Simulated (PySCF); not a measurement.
palladium atom (Pd), singlet (core potentials on Pd); PySCF with B3LYP/def2-SVPD, SS(V)PE(methanol).

The PySCF input:
```python
from pyscf import gto, scf, dft, solvent

mol = gto.Mole()
mol.atom = '''
    Pd    0.00000000    0.00000000    0.00000000
'''
mol.basis = 'def2-svpd'
mol.ecp = {'Pd': 'def2-svpd'}
mol.verbose = 4
mol.build()

mf = dft.RKS(mol)
mf.xc = 'b3lyp'
mf = mf.PCM()
mf.with_solvent.method = 'SS(V)PE'
mf.with_solvent.eps = 32.613
mf.kernel()
mf.analyze()
```

What the program printed (banner, timings and long lists left out):

```
PySCF version 2.14.0

[INPUT] verbose = 4
[INPUT] num. atoms = 1
[INPUT] num. electrons = 18
[INPUT] charge = 0
[INPUT] spin (= nelec alpha-beta = 2S) = 0
[INPUT] symmetry False subgroup None
[INPUT] Mole.unit = angstrom
[INPUT] Symbol           X                Y                Z      unit          X                Y                Z       unit  Magmom
[INPUT]  1 Pd     0.000000000000   0.000000000000   0.000000000000 AA    0.000000000000   0.000000000000   0.000000000000 Bohr   0.0

nuclear repulsion = 0
number of shells = 12
number of NR pGTOs = 60
number of NR cGTOs = 34
basis = def2-svpd
ecp = {'Pd': 'def2-svpd'}

******** <class 'pyscf.solvent._attach_solvent.PCMRKS'> ********
method = PCMRKS
initial guess = minao
damping factor = 0
level_shift factor = 0
DIIS = <class 'pyscf.scf.diis.CDIIS'>
diis_start_cycle = 1
diis_space = 8
diis_damp = 0
SCF conv_tol = 1e-09
SCF conv_tol_grad = None
SCF max_cycles = 50
direct_scf = True
direct_scf_tol = 1e-13
XC library pyscf.dft.libxc version 7.1.2
    S. Lehtola, C. Steigemann, M. J. T. Oliveira, and M. A. L. Marques,  SoftwareX 7, 1–5 (2018)
XC functionals = b3lyp
    P. J. Stephens, F. J. Devlin, C. F. Chabalowski, and M. J. Frisch,  J. Phys. Chem. 98, 11623 (1994)
radial grids:
    Treutler-Ahlrichs [JCP 102, 346 (1995); DOI:10.1063/1.469408] (M4) radial grids

becke partition: Becke, JCP 88, 2547 (1988); DOI:10.1063/1.454033
pruning grids: <function nwchem_prune>
grids dens level: 3
symmetrized grids: False
atomic radii adjust function: <function treutler_atomic_radii_adjust>
small_rho_cutoff = 0
******** <class 'pyscf.solvent.pcm.PCM'> (In testing) ********

WARN: PCM is an experimental feature. It is still in testing.
Features and APIs may be changed in the future.

lebedev_order = 29 (302 grids per sphere)
eps = 32.613
frozen = False
Set gradient conv threshold to 3.16228e-05
Initial guess from minao.
tot grids = 22176
PCM E_diel = -0.233696285510802
Solvent Energy = -0.233696285510802
init E= -117.289556564556
  HOMO = -0.699663971256864  LUMO = -0.232161594557728  gap/eV = 12.72139
PCM E_diel = -1.44387760471585e-07
Solvent Energy = -1.44387760471585e-07
cycle= 1 E= -127.25312523724  delta_E= -9.96  |g|=  1.4  |ddm|= 2.49

WARN: HOMO 0.186571621362481 == LUMO 0.186571621362486

PCM E_diel = -0.745185424958547
Solvent Energy = -0.745185424958547
cycle= 2 E= -115.387780333163  delta_E= 11.9  |g|= 4.85  |ddm|= 7.13
  HOMO = -0.278917126761161  LUMO = -0.128948372032467  gap/eV = 4.08086
PCM E_diel = -3.11179361103422e-05
Solvent Energy = -3.11179361103422e-05
cycle= 3 E= -127.824549050367  delta_E= -12.4  |g|= 0.439  |ddm|= 6.72
  HOMO = -0.1231134885354  LUMO = -0.0745425849615091  gap/eV = 1.32168
PCM E_diel = -0.000154137800136156
Solvent Energy = -0.000154137800136156
cycle= 4 E= -127.86622420148  delta_E= -0.0417  |g|= 0.275  |ddm|= 0.695
  HOMO = -0.166151762347514  LUMO = -0.0840767796469417  gap/eV = 2.23337
PCM E_diel = -0.000104108139028724
Solvent Energy = -0.000104108139028724
cycle= 5 E= -127.883182067887  delta_E= -0.017  |g|= 0.0409  |ddm|= 0.199
  HOMO = -0.174818545475705  LUMO = -0.0862628830931933  gap/eV = 2.40972
PCM E_diel = -9.59129282070472e-05
Solvent Energy = -9.59129282070472e-05
cycle= 6 E= -127.883534341506  delta_E= -0.000352  |g|= 0.00761  |ddm|= 0.0418
  HOMO = -0.173455625432934  LUMO = -0.0859257868458889  gap/eV = 2.38181
PCM E_diel = -9.71360574427454e-05
Solvent Energy = -9.71360574427454e-05
cycle= 7 E= -127.883546927655  delta_E= -1.26e-05  |g|= 5.08e-05  |ddm|= 0.00658
  HOMO = -0.173410658791935  LUMO = -0.0859127100303856  gap/eV = 2.38094
PCM E_diel = -9.7174037318769e-05
Solvent Energy = -9.7174037318769e-05
cycle= 8 E= -127.883546932574  delta_E= -4.92e-09  |g|= 0.00027  |ddm|= 0.000842
  HOMO = -0.173465820723171  LUMO = -0.0859253441657959  gap/eV = 2.38210
PCM E_diel = -9.71253289578847e-05
Solvent Energy = -9.71253289578847e-05
cycle= 9 E= -127.883546954413  delta_E= -2.18e-08  |g|= 1.25e-05  |ddm|= 0.000755
  HOMO = -0.173463587427779  LUMO = -0.085924778405587  gap/eV = 2.38205
PCM E_diel = -9.71274498203426e-05
Solvent Energy = -9.71274498203426e-05
cycle= 10 E= -127.88354695445  delta_E= -3.69e-11  |g|= 1.24e-06  |ddm|= 2.51e-05
  HOMO = -0.173464165869373  LUMO = -0.0859249105245952  gap/eV = 2.38206
PCM E_diel = -9.71268821114916e-05
Solvent Energy = -9.71268821114916e-05
Extra cycle  E= -127.88354695445  delta_E= 6.39e-13  |g|= 2.08e-06  |ddm|= 2.89e-06
converged SCF energy = -127.88354695445
**** SCF Summaries ****
Total Energy =                        -127.883546954449599
Nuclear Repulsion Energy =               0.000000000000000
One-electron Energy =                 -227.744119871994144
Two-electron Energy =                   99.860670044426655
Two-electron Coulomb Energy =          112.777722319745877
DFT Exchange-Correlation Energy =      -12.917052275319218
HOMO-LUMO gap [eV] =                     2.382064469090104
**** MO energy ****
MO #1   energy= -3.33203990066291  occ= 2
MO #2   energy= -2.01315890903478  occ= 2
MO #3   energy= -2.01315890848595  occ= 2
MO #4   energy= -2.0131589063255   occ= 2
MO #5   energy= -0.173465206965897 occ= 2
MO #6   energy= -0.173465202835535 occ= 2
MO #7   energy= -0.173464167780368 occ= 2
MO #8   energy= -0.173464166190654 occ= 2
MO #9   energy= -0.173464165869373 occ= 2
MO #10  energy= -0.0859249105245952 occ= 0
MO #11  energy= 0.0182718692884272 occ= 0
MO #12  energy= 0.0182718736435738 occ= 0
MO #13  energy= 0.0182718745770611 occ= 0
MO #14  energy= 0.135629540727226  occ= 0
MO #15  energy= 0.172048653854912  occ= 0
MO #16  energy= 0.172048657476706  occ= 0
MO #17  energy= 0.17204865839332   occ= 0
Dipole moment(X, Y, Z, Debye):  0.00000, -0.00000, -0.00000
```
